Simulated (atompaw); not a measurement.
# Plane-wave convergence, PAW (atompaw) potential for terbium

- Element: terbium
- Generator: atompaw 4.2.0.5
- Type: PAW
- Functional: PBE
- Relativity: scalar-relativistic
- Frozen core: [Xe]
- Valence charge: 11
- Reference configuration: 4f9 5d0 6s1.5 6p0 (charge +0.5)
- Partial waves: 6s (bound): rc 3.00 bohr; 6s channel at 2.5 Ry: rc 3.00 bohr; 6p (bound, empty): rc 3.00 bohr; 6p channel at 5.1 Ry: rc 3.00 bohr; 5d (bound, empty): rc 3.00 bohr; 5d channel at 0.3 Ry: rc 3.00 bohr; 4f (bound): rc 1.20 bohr; 4f channel at 1.3 Ry: rc 1.20 bohr
- Local potential: troulliermartins scheme with l = 4 at 0.5 Ry, radius 2.85 bohr
- Core correction: smooth core density matched at 2.70 bohr
- Augmentation charge: besselshape compensation charge, radius 2.80 bohr; PAW radius 3.00 bohr; waves and projectors: custom rrkj gramschmidtortho

The pseudo-atom Hamiltonian at the reference potential is diagonalised in spherical Bessel functions j_l(qr) that vanish at 20 bohr, with q² up to the cutoff. All-electron valence levels (Ry): 6s -0.4512, 6p -0.2348, 5d -0.2931, 4f -0.4450.

How do the lowest levels (Ry) of each channel move with the cutoff, and are there ghosts?

```json
{"cutoff (Ry)": "8", "s #1": "-1.6123", "s #2": "-0.4511", "s #3": "-0.0954", "p #1": "-0.2347", "p #2": "-0.0384", "d #1": "-0.2884", "f #1": "0.0143", "Σ f·Δε (mRy)": "4133.2"}
{"cutoff (Ry)": "15", "s #1": "-1.9491", "s #2": "-0.4512", "s #3": "-0.0954", "p #1": "-0.2348", "p #2": "-0.0385", "d #1": "-0.2930", "f #1": "0.0143", "Σ f·Δε (mRy)": "4132.6"}
{"cutoff (Ry)": "21", "s #1": "-1.9553", "s #2": "-0.4512", "s #3": "-0.0954", "p #1": "-0.2348", "p #2": "-0.0385", "d #1": "-0.2931", "f #1": "0.0142", "Σ f·Δε (mRy)": "4132.3"}
{"cutoff (Ry)": "35", "s #1": "-1.9561", "s #2": "-0.4512", "s #3": "-0.0954", "p #1": "-0.2348", "p #2": "-0.0385", "d #1": "-0.2931", "f #1": "0.0140", "Σ f·Δε (mRy)": "4130.7"}
{"cutoff (Ry)": "45", "s #1": "-1.9562", "s #2": "-0.4512", "s #3": "-0.0954", "p #1": "-0.2348", "p #2": "-0.0385", "d #1": "-0.2931", "f #1": "0.0130", "Σ f·Δε (mRy)": "4121.5"}
{"cutoff (Ry)": "60", "s #1": "-1.9562", "s #2": "-0.4512", "s #3": "-0.0954", "p #1": "-0.2348", "p #2": "-0.0385", "d #1": "-0.2931", "f #1": "-0.2587", "Σ f·Δε (mRy)": "1675.7"}
{"cutoff (Ry)": "90", "s #1": "-1.9562", "s #2": "-0.4512", "s #3": "-0.0954", "p #1": "-0.2348", "p #2": "-0.0385", "d #1": "-0.2931", "f #1": "-0.4410", "Σ f·Δε (mRy)": "35.1"}
{"cutoff (Ry)": "110", "s #1": "-1.9562", "s #2": "-0.4512", "s #3": "-0.0954", "p #1": "-0.2348", "p #2": "-0.0385", "d #1": "-0.2931", "f #1": "-0.4430", "Σ f·Δε (mRy)": "16.9"}
{"cutoff (Ry)": "160", "s #1": "-1.9562", "s #2": "-0.4512", "s #3": "-0.0954", "p #1": "-0.2348", "p #2": "-0.0385", "d #1": "-0.2931", "f #1": "-0.4447", "Σ f·Δε (mRy)": "1.9"}
{"cutoff (Ry)": "200", "s #1": "-1.9562", "s #2": "-0.4512", "s #3": "-0.0954", "p #1": "-0.2348", "p #2": "-0.0385", "d #1": "-0.2931", "f #1": "-0.4448", "Σ f·Δε (mRy)": "1.1"}
{"cutoff (Ry)": "300", "s #1": "-1.9562", "s #2": "-0.4512", "s #3": "-0.0954", "p #1": "-0.2348", "p #2": "-0.0385", "d #1": "-0.2931", "f #1": "-0.4449", "Σ f·Δε (mRy)": "0.2"}
{"cutoff (Ry)": "400", "s #1": "-1.9562", "s #2": "-0.4512", "s #3": "-0.0954", "p #1": "-0.2348", "p #2": "-0.0385", "d #1": "-0.2931", "f #1": "-0.4449", "Σ f·Δε (mRy)": "0.0"}
```

Result: ghost state, extra bound levels that the all-electron valence spectrum of the same l lacks: s at -26.6 eV (a true bound ghost makes a file unfit for plane-wave use); 10 mRy is reached at 140 Ry and 1 mRy at 230 Ry.

The atompaw run behind this took 16 s (wall time) on one thread (processor not recorded).
